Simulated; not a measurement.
Reactions of `CC(=O)[SeH]`.

Isolated molecules relaxed with PBE0-D4/def2-TZVP; ΔE leaves out vibrations. CBS: MP2 limit from def2 TZ/QZ plus the TZ coupled-cluster correction, frozen cores. This one scheme is used for every species. Functionals use def2-TZVPP. B3LYP here is the variant with VWN-RPA as its local correlation; programs differ in this. def2 core potentials past Kr. For Br, Ga, Ge, I, Se, Sn outer-core shells are correlated without core-valence functions, which leaves a few kJ/mol of doubt a bond. Scalar relativity is left out up to krypton. One conformer a species, not always the lowest. Close contacts that the SMILES don't draw, and that count in the energies: Br···B 2.47 Å in `CBCBr`; Se···B 2.35 Å in `CBC[SeH]`.

```json
{"reaction": "`CC(=O)[SeH]` + `C=[C]([GeH3])Br` → `C=[C]([GeH3])[SeH]` + `CC(=O)Br`", "HF/CBS(def2) (kJ/mol)": "-7", "PBE0-D4 (kJ/mol)": "-12", "B3LYP-D4 (kJ/mol)": "-12", "r2SCAN-D4 (kJ/mol)": "-13", "CCSD(T)/CBS(def2) (kJ/mol)": "-11"}
{"reaction": "`CC(=O)[SeH]` + `[NH2][GaH2]` → `[NH2][GaH][SeH]` + `CC=O`", "HF/CBS(def2) (kJ/mol)": "-133", "PBE0-D4 (kJ/mol)": "-107", "B3LYP-D4 (kJ/mol)": "-103", "r2SCAN-D4 (kJ/mol)": "-99", "CCSD(T)/CBS(def2) (kJ/mol)": "-113"}
{"reaction": "`CC(=O)[SeH]` + `O[SiH2][SiH2]Cl` → `O[SiH2][SiH2][SeH]` + `CC(=O)Cl`", "HF/CBS(def2) (kJ/mol)": "40", "PBE0-D4 (kJ/mol)": "24", "B3LYP-D4 (kJ/mol)": "31", "r2SCAN-D4 (kJ/mol)": "28", "CCSD(T)/CBS(def2) (kJ/mol)": "30"}
{"reaction": "`CC(=O)[SeH]` + HI → `CC(=O)I` + H₂Se", "HF/CBS(def2) (kJ/mol)": "5", "PBE0-D4 (kJ/mol)": "0", "B3LYP-D4 (kJ/mol)": "-3", "r2SCAN-D4 (kJ/mol)": "-4", "CCSD(T)/CBS(def2) (kJ/mol)": "-3"}
{"reaction": "`CC(=O)[SeH]` + `C=C(N)CN` → `C=C([SeH])CN` + `CC(N)=O`", "HF/CBS(def2) (kJ/mol)": "-37", "PBE0-D4 (kJ/mol)": "-31", "B3LYP-D4 (kJ/mol)": "-28", "r2SCAN-D4 (kJ/mol)": "-26", "CCSD(T)/CBS(def2) (kJ/mol)": "-33"}
{"reaction": "`CC(=O)[SeH]` + `C=C[SiH](F)F` → `F[SiH](F)[SeH]` + `C=CC(C)=O`", "HF/CBS(def2) (kJ/mol)": "-64", "PBE0-D4 (kJ/mol)": "-55", "B3LYP-D4 (kJ/mol)": "-49", "r2SCAN-D4 (kJ/mol)": "-49", "CCSD(T)/CBS(def2) (kJ/mol)": "-57"}
{"reaction": "`CC(=O)[SeH]` + `[SH][SnH3]` → `[SH][SnH2][SeH]` + `CC=O`", "HF/CBS(def2) (kJ/mol)": "-104", "PBE0-D4 (kJ/mol)": "-82", "B3LYP-D4 (kJ/mol)": "-81", "r2SCAN-D4 (kJ/mol)": "-74", "CCSD(T)/CBS(def2) (kJ/mol)": "-91"}
{"reaction": "`CC(=O)[SeH]` + `[Cl][GeH3]` → `[Cl][GeH2][SeH]` + `CC=O`", "HF/CBS(def2) (kJ/mol)": "-76", "PBE0-D4 (kJ/mol)": "-57", "B3LYP-D4 (kJ/mol)": "-55", "r2SCAN-D4 (kJ/mol)": "-48", "CCSD(T)/CBS(def2) (kJ/mol)": "-60"}
{"reaction": "`CC(=O)[SeH]` + `CBCBr` → `CBC[SeH]` + `CC(=O)Br`", "HF/CBS(def2) (kJ/mol)": "-5", "PBE0-D4 (kJ/mol)": "-26", "B3LYP-D4 (kJ/mol)": "-21", "r2SCAN-D4 (kJ/mol)": "-26", "CCSD(T)/CBS(def2) (kJ/mol)": "-21"}
{"reaction": "`CC(=O)[SeH]` + `O=C1CCCN1` → `CN1CCCC1=O` + `O=C[SeH]`", "HF/CBS(def2) (kJ/mol)": "46", "PBE0-D4 (kJ/mol)": "41", "B3LYP-D4 (kJ/mol)": "39", "r2SCAN-D4 (kJ/mol)": "43", "CCSD(T)/CBS(def2) (kJ/mol)": "42"}
```

Largest T1 diagnostic: 0.015, for `O=C[SeH]`.

Wall-clock times of runs on species here (2 to 16 atoms): PBE0-D4/def2-TZVPP single point (28 runs), 0.35 to 6 s each on 2 to 4 threads, plus one NVIDIA H100 GPU for one of the runs; B3LYP-D4/def2-TZVPP single point (28 runs), 0.4 to 8.5 s each on 2 to 4 threads, plus one NVIDIA H100 GPU for one of the runs; r2SCAN-D4/def2-TZVPP single point (28 runs), 0.7 to 8 s each on 2 to 4 threads, plus one NVIDIA H100 GPU for one of the runs; PBE0-D4/def2-TZVP relaxation (28 runs), 2 s to 1.7 min each on 2 to 4 threads, plus one NVIDIA H100 GPU for one of the runs; CCSD(T)/def2-TZVPP single point (28 runs), 0.8 s to 7.2 min each on 2 to 4 threads, plus one NVIDIA H100 GPU for 2 of the runs; PBE0-D4/def2-TZVP vibrational analysis (23 runs), 3.6 s to 3.6 min each on 2 to 4 threads, plus one NVIDIA H100 GPU for one of the runs. They ran on various AMD EPYC, Arm Neoverse and Intel Xeon processors (where recorded). Some hosts and some GPUs were shared, and the program was a development build.
